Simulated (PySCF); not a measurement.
**Correlation energy of Pu⁵⁶⁺ (plutonium, charge +56)**

[Kr] 4d2, high-spin 3F determinant. All numbers are calculated (PySCF 2.14, no relativity, point nucleus, in an uncontracted even-tempered set (17 s from 8.3 bohr⁻², ratio 2.5; 11 p from 11 bohr⁻², ratio 2.5; 8 d from 11 bohr⁻², ratio 2.5; 4 f from 44 bohr⁻², ratio 2.7; 3 g from 66 bohr⁻², ratio 2.7)). Frozen: [Ar] 3d10; 10 electrons correlated; the 32 highest virtual orbitals of each spin left out.

MP2 pair energies summed by pair of shells (mhartree):

```tsv
pair	energy	share (%)
4p-4p	-201.84	64.7
4p-4d	-64.91	20.8
4s-4p	-23.09	7.4
4s-4d	-11.26	3.6
4s-4s	-8.76	2.8
4d-4d	-2.30	0.7
```

Total MP2 correlation energy: -312.16 mhartree.

At this charge a non-relativistic calculation is a model, useful for the Z dependence of the correlation energy.

Spin-orbit coupling is strong in this species, so the high-spin LS determinant is a model state.
